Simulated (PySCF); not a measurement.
Work out the structure from these simulated measurements.

Formula: C5H13PSSi.

| Property | Result |
| --- | --- |
| Rotational structure | rotational constants A, B, C: 2.584, 0.652, 0.576 GHz [PBE0-D3(BJ)/def2-SVP] |
| UV, strongest line | among the 10 lowest singlet transitions: S5 at 5.94 eV (209 nm, f = 0.071) [TDDFT B3LYP/def2-SVPD] |
| NMR, other nuclei | isotropic shieldings of nuclei other than C and H, by class: 381 (1 Si), 448 (1 P), 493 (1 S) ppm [GIAO PBE0/pcSseg-1] |
| 13C NMR | chemical shifts (computed TMS as zero) by class: 34.0 (2 C), 24.8 (2 C), -9.2 (1 C) ppm [GIAO PBE0/pcSseg-1] |
| Dipole | 1.34 D [B3LYP/def2-SVPD] |
| 1H NMR | chemical shifts (computed TMS as zero) by class: 4.19 (2 H), 2.63 (4 H), 1.63 (4 H), 0.25 (3 H) ppm [GIAO PBE0/pcSseg-1] |

Electronic properties: PySCF, gas phase, density fitting. Levels stand in brackets. NMR shifts are as computed; neighbouring signals can stand in another order in a measured spectrum. Isolated species at its PBE0-D3(BJ)/def2-SVP geometry (one conformer only). Each NMR value is the plain mean over a class of atoms that symmetry, rotation or inversion makes alike.

Q: Give a SMILES that accounts for the data.

A: Numbering: `[CH3:1][SiH2:2][P:3]1[CH2:4][CH2:5][S:6][CH2:7][CH2:8]1`. 5 carbons fall into 3 classes; from least to most shielded: ring sp3 carbon bound to sulfur [C5/C7] (34.0 ppm, 2 C), ring sp3 carbon bound to phosphorus [C4/C8] (24.8 ppm, 2 C), Si-methyl carbon [C1] (-9.2 ppm). Hydrogen classes from least to most shielded: 2 H on an SiH2 silicon, Si2 (4.19 ppm), 4 H on 2 like atoms (sp3 carbon bound to sulfur), C5/C7 (2.63 ppm), 4 H on 2 like atoms (sp3 carbon bound to phosphorus), C4/C8 (1.63 ppm), 3 H on an Si-methyl carbon, C1 (0.25 ppm). The other shieldings belong to: 381 ppm, SiH2 silicon [Si2]; 448 ppm, three-coordinate phosphorus [P3]; 493 ppm, sulfide sulfur [S6]. The optimised geometry has point group C1 and is an asymmetric top. Structure: `C1CSCCP1[SiH2]C`. Computed isomers that give other values at the same levels: `[SiH3]CP1CCSCC1` (rotational constant A: 2.803 GHz; this holds for the one conformer computed). The assignments are read from this structure; whether some other isomer fits the data as well wasn't checked.

Wall-clock times with 21 atoms in the input: PBE0/pcSseg-1 NMR shielding, 34 s; PBE0-D3(BJ)/def2-SVP geometry optimisation (2 runs), 67 s to 1.7 min each; TDDFT B3LYP/def2-SVPD, 3.8 min. They ran on one thread of Arm Neoverse V1 or Intel Xeon 6975P-C. Each time covers all that its run computed. The hosts were shared with other jobs, which can slow a run.
